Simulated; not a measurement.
Er4+, 64 electrons, occupied as [Xe] 4f9 6s1 (not the ground configuration). All-electron calculation, scalar-relativistic Kohn-Sham, PBEsol, spin-polarised, spherical densities, finite nucleus; open shells are filled with parallel spins first (spin-orbit coupling, left out, can overturn this in heavy ions); Fermi nuclear charge, rms radius 5.2516 fm. Program: a radial shooting solver on a logarithmic mesh with Libxc functionals.

Radial electron density D(r) = 4 pi r^2 rho(r):

r (bohr)  D(r) (e/bohr)  spin D(r)
0.001333          8.364   0.000918
0.001539          10.44    0.00114
0.001792          13.13    0.00143
0.002069          16.24    0.00176
0.002409          20.18    0.00217
0.002782          24.62    0.00262
0.003239          30.12    0.00317
0.00374           36.11    0.00375
0.004354          43.23    0.00440
0.005029          50.62    0.00504
0.005807          58.46    0.00565
0.006761          66.87    0.00619
0.007808          74.54    0.00653
0.00909           81.74    0.00661
0.0105            87.11    0.00631
0.01222           90.66    0.00553
0.01411           91.67    0.00433
0.01643           90.30    0.00268
0.01898           87.29   0.000977
0.02209           83.59  -0.000513
0.02551           81.31   -0.00110
0.0297            82.11  -0.000260
0.0343            87.12    0.00219
0.03961           96.15    0.00597
0.04611           108.0     0.0103
0.05326           117.8     0.0129
0.062             122.5     0.0130
0.0716            119.4     0.0114
0.08336           109.4     0.0145
0.09627           98.70     0.0353
0.1121            92.94     0.0993
0.1294            96.05      0.229
0.1507            104.9      0.478
0.174             109.9      0.869
0.201             103.7       1.46
0.234             84.76       2.38
0.2702            63.99       3.52
0.3145            50.98       4.93
0.3633            50.99       6.23
0.4229            57.21       7.22
0.4884            59.07       7.54
0.5686            51.89       7.17
0.6566            39.64       6.32
0.7644            27.40       5.13
0.8828            19.77       3.88
1.028             15.27       2.59
1.187             12.21       1.51
1.371             9.058      0.739
1.596             5.755      0.375
1.843             3.301      0.379
2.146             1.738      0.519
2.478            0.9960      0.574
2.885            0.5787      0.474
3.331            0.3148      0.294
3.878            0.1321      0.130
4.479           0.04374     0.0435
5.214          0.009453    0.00944
6.022          0.001478    0.00148
7.01          0.0001286   0.000129

D(r) has 4 maxima, at r = 0.0140, 0.0630, 0.174, 0.469 bohr, and minima at 0.0268, 0.114, 0.335 bohr, inside which lie 1.92, 11.09, 29.45 electrons.

Timing: the run behind this needed 0.21 s on one thread (processor not recorded).
